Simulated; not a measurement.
The numbers below are computed, except where a source is named.
Ionisation ladder of fluorine, from F+ to F6+. Each ion is in the ground configuration listed by NIST, and IE = E(next ion) - E(this ion). Code: a radial shooting solver on a logarithmic mesh with Libxc functionals. Model: Dirac Kohn-Sham, BLYP, spin-unpolarised, spherical densities, point nucleus; open shells fill j = l - 1/2 first.

\begin{tabular}{lrrrrrrrrr}
species & configuration & E (hartree) & IE, Delta-SCF (eV) & -e(HOMO) (eV) & HOMO & <r> HOMO (bohr) & IE, NIST (eV) & kind & error (eV) \\ \hline
F+ & [He] 2s2 2p4 & -99.12587 & 38.372 & 28.288 & 2p3/2 & 0.984 & 34.971 & exp. & +3.401 \\
F2+ & [He] 2s2 2p3 & -97.71574 & 60.649 & 48.997 & 2p3/2 & 0.897 & 62.708 & semi-emp. & -2.059 \\
F3+ & [He] 2s2 2p2 & -95.48694 & 85.972 & 72.890 & 2p1/2 & 0.827 & 87.18 & semi-emp. & -1.203 \\
F4+ & [He] 2s2 2p1 & -92.32753 & 113.84 & 99.494 & 2p1/2 & 0.771 & 114.25 & semi-emp. & -0.4 \\
F5+ & [He] 2s2 & -88.14407 & 157.63 & 144.16 & 2s1/2 & 0.805 & 157.16 & exp. & +0.5 \\
F6+ & [He] 2s1 & -82.35125 & 184.32 & 171.11 & 2s1/2 & 0.778 & 185.19 & exp. & -0.9 \\
\end{tabular}

Reference values: NIST Atomic Spectra Database (exp. = measured, semi-emp. = semi-empirical, theory = theoretical value adopted there). Errors are taken from the NIST values before rounding. The ionisation energy per charge of the ion left behind rises most, in proportion, at F5+ ([He] 2s2), from 22.768 to 26.272 eV. Against the entries that are not theoretical the mean signed error is +0.8 % and the largest +9.7 %. Spin polarisation and multiplet splitting are left out, so open shells lie too high by an amount that depends on their filling.

Beside tabulated values, note that spin-unpolarised runs miss the spin-polarisation part of the exchange energy of open shells.

Timing: 7 timed runs behind this took 0.02 to 3.1 s of wall time each (median 0.04 s), on one thread (processor not recorded).
